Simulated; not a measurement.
Reaction (substitution at a C–Ga bond): `C=[CH][GaH][F]` + `[OH][SnH3]` → `C=C[O][SnH3]` + `[F][GaH2]`

Program: an electronic-structure code. Geometries: PBE0-D4/def2-TZVP. ΔE: electronic, gas phase. CBS: MP2 limit from def2 TZ/QZ plus the TZ coupled-cluster correction, frozen cores. Functionals use def2-TZVPP. def2 core potentials past Kr. For Ga, Sn outer-core shells are correlated without core-valence functions, which leaves a few kJ/mol of doubt a bond. Scalar relativity is left out up to krypton. One conformer a species, not always the lowest.

| level | ΔE (eV) |
| --- | --- |
| r2SCAN-D4 | 0.41 |
| ωB97M-V | 0.46 |
| PBE | 0.42 |
| CCSD/def2-TZVPP | 0.55 |
| CCSD(T)/def2-TZVPP | 0.54 |
| HF/def2-QZVPP | 0.48 |
| HF/CBS(def2) | 0.47 |
| CCSD/CBS(def2) | 0.59 |

Task: What does CCSD(T)/CBS give? (Estimate.)

Result: Computed: +0.58 eV. The listed levels differ from it by -0.17, -0.12, -0.16, -0.03, -0.04, -0.10, -0.11, 0.01 eV.

Largest T1 diagnostic among the species: 0.015.

From PBE to PBE0 (25 % exact exchange), in def2-TZVPP and without D4, ΔE moves by +0.03 eV. In def2-TZVPP, CCSD(T) changes the Hartree–Fock value by +0.05 eV (the triples alone add −0.01 eV) and MP2 changes it by +0.09 eV.

CCSD(T)/CBS has its own doubt, a few kJ/mol and more with outer-core shells, so smaller differences from it don't rank the levels.

Wall-clock times of runs on species here (4 to 10 atoms): PBE0-D4/def2-TZVPP single point (4 runs), 0.8 to 2.5 s each on 2 to 4 threads; CCSD(T)/def2-QZVPP single point (2 runs), 7 s to 1.9 min each on 2 to 4 threads, plus one NVIDIA H100 GPU for one of the runs. They ran on AMD EPYC 9R45 or Arm Neoverse V1 (where recorded). Some hosts and some GPUs were shared with other jobs. The program was a development build.
